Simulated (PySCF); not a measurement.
H₆MgOSi₂. Atoms are numbered in the order given.

```xyz
10

Mg     0.0000     0.0000     0.5496
Si     0.0000     0.0000     3.0869
H     -0.8236    -1.1151     3.6561
H     -0.5539     1.2708     3.6561
H      1.3775    -0.1557     3.6561
O      0.0000     0.0000    -1.2524
Si     0.0000     0.0000    -2.8894
H     -1.1777     0.7464    -3.4365
H     -0.0575    -1.3932    -3.4365
H      1.2353     0.6468    -3.4365
```

Geometry: ωB97X-D3(BJ)/def2-SVP. The structure was generated by enumeration; whether it is a known compound was not checked. One conformer was computed; it need not be the lowest.

Level of theory: r2SCAN/def2-TZVP run with PySCF.

Atomic charges (e):

| atom | Löwdin | IAO | Mulliken | meta-Löwdin |
|---|---|---|---|---|
| Mg1 | 0.39 | 1.42 | 0.83 | 1.31 |
| Si2 | 0.00 | -0.27 | -0.16 | -0.29 |
| H3 | -0.02 | -0.09 | -0.04 | -0.06 |
| H4 | -0.02 | -0.09 | -0.04 | -0.06 |
| H5 | -0.02 | -0.09 | -0.04 | -0.06 |
| O6 | -0.26 | -1.23 | -0.68 | -1.16 |
| Si7 | 0.11 | 0.89 | 0.34 | 0.75 |
| H8 | -0.06 | -0.18 | -0.08 | -0.14 |
| H9 | -0.06 | -0.18 | -0.08 | -0.14 |
| H10 | -0.06 | -0.18 | -0.08 | -0.14 |
